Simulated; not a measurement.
`[CH3][GaH][O][InH2]` + `CB1CN1` → `[InH2][B]1CN1` + `C[O][GaH][CH3]`  (redistribution)

Calculated with an electronic-structure code (gas phase, PBE0-D4/def2-TZVP geometries, no zero-point term in ΔE). CBS: MP2 limit from def2 TZ/QZ plus the TZ coupled-cluster correction, frozen cores. DFT in def2-TZVPP. HSE06 is defined as in plane-wave codes. def2 core potentials past Kr. For Ga, In outer-core shells are correlated without core-valence functions, which leaves a few kJ/mol of doubt a bond. Scalar relativity is left out up to krypton. One conformer a species, not always the lowest.

| level | ΔE (kJ/mol) |
| --- | --- |
| BLYP-D4 | 140.4 |
| HSE06-D4 | 133.1 |
| BHLYP-D4 | 140.8 |
| CCSD(T)/def2-SVP | 137.6 |
| MP2/def2-TZVPP | 148.7 |
| HF/def2-QZVPP | 138.9 |
| MP2/def2-QZVPP | 154.2 |
| HF/CBS(def2) | 139.1 |

Problem. What does CCSD(T)/CBS give? (An estimate is asked.)

Solution. The calculation gave: +147.1 kJ/mol. The listed levels differ from it by -6.7, -14.0, -6.3, -9.5, 1.6, -8.2, 7.1, -8.0 kJ/mol.

Largest T1 diagnostic among the species: 0.016.

At CCSD(T), def2-SVP lies −9.5 kJ/mol from the extrapolated value and def2-TZVPP −8.6 kJ/mol. From r2SCAN to r2SCAN0 (25 % exact exchange), in def2-TZVPP and without D4, ΔE moves by −3.5 kJ/mol. Leaving LDA and LC-ωPBE aside and taking each functional with its dispersion term where it has one, the values, not all of them listed here, spread over 19.4 kJ/mol, from revPBE-D4 to B97M-V. LDA lies −3.2 kJ/mol from PBE without D4.

CCSD(T)/CBS has its own doubt, a few kJ/mol and more with outer-core shells, so smaller differences from it don't rank the levels.

Wall-clock times of runs on species here (9 to 11 atoms): revPBE-D4/def2-TZVPP single point (4 runs), 2.1 to 2.5 s each; PBE0-D4/def2-TZVPP single point (4 runs), 2.8 to 3.9 s each; B97M-V/def2-TZVPP single point (4 runs), 9.5 to 12 s each; CCSD(T)/def2-TZVPP single point (4 runs), 83 s to 6.3 min each. They ran on 2 to 4 threads of Arm Neoverse V1 or Arm Neoverse V2 (where recorded). Some hosts were shared with other jobs. The program was a development build.
